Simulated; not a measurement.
All-electron atom: Ce2+ in [Xe] 4f2 (the NIST ground configuration).

Calculated with a radial shooting solver on a logarithmic mesh with Libxc functionals: Dirac Kohn-Sham, B86b exchange with PBE correlation, spin-unpolarised, spherical densities, finite nucleus; open shells fill j = l - 1/2 first; Fermi nuclear charge, rms radius 4.8771 fm.

Energy parts (hartree):
| part | energy |
|---|---|
| total | -8865.0623 |
| kinetic | 9510.0229 |
| electron-nucleus | -21578.1395 |
| Hartree | 3414.0331 |
| exchange-correlation | -210.9788 |

Orbitals (lengths in bohr, moments of r in powers of bohr; r(max) is where P^2 peaks):
orbital  occ.  eigenvalue (hartree)      <r^2>   <1/r>   r(max)
1s1/2       2             -1478.867  0.0008208   63.35  0.01574
2s1/2       2             -236.8692    0.01300   14.93  0.08921
2p1/2       2             -223.6622   0.009532   14.92  0.06798
2p3/2       4             -207.2451    0.01079   13.51  0.07323
3s1/2       2             -51.13892    0.08859   5.390   0.2548
3p1/2       2             -45.54385    0.08349   5.303   0.2415
3p3/2       4             -42.31673    0.09102   4.953   0.2529
3d3/2       4             -32.53418    0.07453   4.818   0.2033
3d5/2       6             -31.84098    0.07667   4.729   0.2065
4s1/2       2             -10.51159     0.4603   2.228   0.5939
4p1/2       2              -8.43648     0.4925   2.123   0.6034
4p3/2       4              -7.74864     0.5344   2.008   0.6279
4d3/2       4              -4.34634     0.6425   1.785   0.6496
4d5/2       6              -4.22673     0.6597   1.756   0.6577
4f5/2       2              -0.47973      2.015   1.135   0.7241
4f7/2       0              -0.46913      2.078   1.122   0.7295
5s1/2       2              -1.83565      2.678  0.8583    1.390
5p1/2       2              -1.28611      3.416  0.7544    1.527
5p3/2       4              -1.19138      3.744  0.7151    1.596

The highest occupied level is 4f5/2 at -13.054 eV. The density falls to 0.001 e/bohr^3 at r = 3.68 bohr. The electron density at the nucleus is 3.83e+05 e/bohr^3. For comparison, the ionisation energy in NIST's Atomic Spectra Database is 20.197 eV (semi-empirical). In exact Kohn-Sham theory the highest level is minus the ionisation energy, but local and semilocal functionals leave it too shallow, through self-interaction and a potential that decays too fast; potentials with the right tail come closer. Summed over all electrons, <r^2> = 43.32 bohr^2, which gives a Langevin (diamagnetic) susceptibility term of -34.3 x 10^-6 cm^3/mol.

Beside tabulated values, note that spin-unpolarised runs miss the spin-polarisation part of the exchange energy of open shells.

Time and hardware: the calculation behind this took 0.19 s (wall time) on one thread (processor not recorded).
